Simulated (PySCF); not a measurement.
**How a change of structure moves an absorption spectrum**

Theory: TDDFT CAM-B3LYP/def2-SVPD, vertical, gas phase, core orbitals frozen in the response in PySCF 2.14.0, density-fitted response routines. Geometries: GFN2-xTB; one conformer of each isolated species. Triplets are in the Tamm–Dancoff approximation.

Parent: `P#CCc1ccccc1`, with lowest singlet excitation energy 4.22 eV, S1–T1 gap 0.96 eV, LUMO energy 0.01 eV, HOMO–LUMO gap 8.28 eV, lowest triplet energy 3.26 eV, HOMO energy -8.28 eV. Its spectrum: 4.22 eV (f 0.000); 4.56 eV (f 0.005); 4.57 eV (f 0.001); 5.43 eV (f 0.000); 5.91 eV (f 0.130).

**Question.** Order the derivatives by their lowest singlet excitation, lowest first, with the shift from the parent.
A. benzyl replaced by CH2OCH3: `COCC#P`
B. benzyl replaced by 2-thienyl: `P#Cc1cccs1`
C. benzyl replaced by C2H4CN: `N#CCCC#P`
D. benzyl replaced by propynyl: `CC#CC#P`
E. benzyl replaced by p-tolyl: `Cc1ccc(C#P)cc1`
F. benzyl replaced by cyclopentenyl: `P#CC1=CCCC1`

**Answer.** D (shift -1.04 eV), B (shift -0.73 eV), F (shift -0.44 eV), E (shift -0.36 eV), A (shift -0.15 eV), C (shift +0.04 eV).

```
                          change          SMILES  Δ S1 (eV)  Δ S1−T1 (eV)  Δ LUMO (eV)  Δ gap (eV)  Δ T1 (eV)  Δ HOMO (eV)
       benzyl replaced by C2H4CN        N#CCCC#P      +0.04          0.00        -0.39       +0.52      +0.04        -0.91
     benzyl replaced by propynyl         CC#CC#P      -1.04         -0.23        -0.79       -1.02      -0.81        +0.23
benzyl replaced by cyclopentenyl     P#CC1=CCCC1      -0.44         +0.42        -0.68       -1.33      -0.86        +0.65
      benzyl replaced by p-tolyl  Cc1ccc(C#P)cc1      -0.36         +0.29        -0.78       -1.48      -0.65        +0.70
      benzyl replaced by CH2OCH3          COCC#P      -0.15         -0.14        -0.37       +0.23      -0.01        -0.60
    benzyl replaced by 2-thienyl      P#Cc1cccs1      -0.73         +0.22        -1.08       -1.80      -0.95        +0.72
```

S1 falls most with benzyl replaced by propynyl (-1.04 eV), and it rises most with benzyl replaced by C2H4CN (+0.04 eV). S1 is simply the lowest singlet of each species and needn't be the same kind of state throughout. Over these 6 changes the shifts of S1 and of the HOMO–LUMO gap correlate with r = 0.69.

Lowest levels of each derivative:
- `N#CCCC#P`: 4.27 eV (f 0.000); 4.64 eV (f 0.001); 4.65 eV (f 0.000)
- `CC#CC#P`: 3.18 eV (f 0.000); 3.48 eV (f 0.000 summed over 2 states); 6.17 eV (f 0.000)
- `P#CC1=CCCC1`: 3.78 eV (f 0.001); 4.06 eV (f 0.121); 4.07 eV (f 0.004)
- `Cc1ccc(C#P)cc1`: 3.86 eV (f 0.000); 4.04 eV (f 0.228); 4.19 eV (f 0.000)
- `COCC#P`: 4.08 eV (f 0.000); 4.59 eV (f 0.000); 4.74 eV (f 0.000)
- `P#Cc1cccs1`: 3.50 eV (f 0.000); 3.77 eV (f 0.177); 4.10 eV (f 0.000)

Cost: 7 timed runs behind this (TDDFT CAM-B3LYP/def2-SVPD; inputs of 8 to 16 atoms) took 9.1 s to 2.4 min of wall time each (median 32 s), on one thread of various Arm Neoverse and Intel Xeon processors (where recorded). Some hosts were shared with other jobs, which can slow a run.
